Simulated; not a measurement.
Basis-set extrapolation for `NB(O)NCF` (PBE0-D4/def2-TZVP geometry, frozen core). Multiplicity 1, RHF reference.

```tsv
	def2-TZVPP	def2-QZVPP
HF	-349.540338	-349.556760
MP2 correlation	-1.176269	-1.268403
CCSD(T) correlation	-1.247587	not run
```

Energies in hartree. Use E(X) = E(∞) + A·exp(−7.88·√X) for Hartree–Fock and E(X) = E(∞) + B·X^(−2.97) for correlation, with X = 3 and 4, and add CCSD(T) minus MP2 of the smaller set to the MP2 limit.

Problem. What is the CCSD(T) energy at the basis-set limit?

Solution. HF limit: -349.556760 + (-0.016422) × 0.13774 = -349.55902. MP2 limit: -1.268403 + (-0.092134) × 0.74074 = -1.33665. Higher-order term: -1.247587 − (-1.176269) = -0.07132. Total: -350.96699 hartree, 470.1 kJ/mol below CCSD(T)/def2-TZVPP.

Wall times of runs on this molecule (12 atoms): PBE0-D4/def2-TZVPP single point, 2 s; PBE0-D4/def2-TZVP vibrational analysis, 1.8 min. They ran on 4 threads of Intel Xeon 6975P-C. The hosts were shared, and the program was a development build.
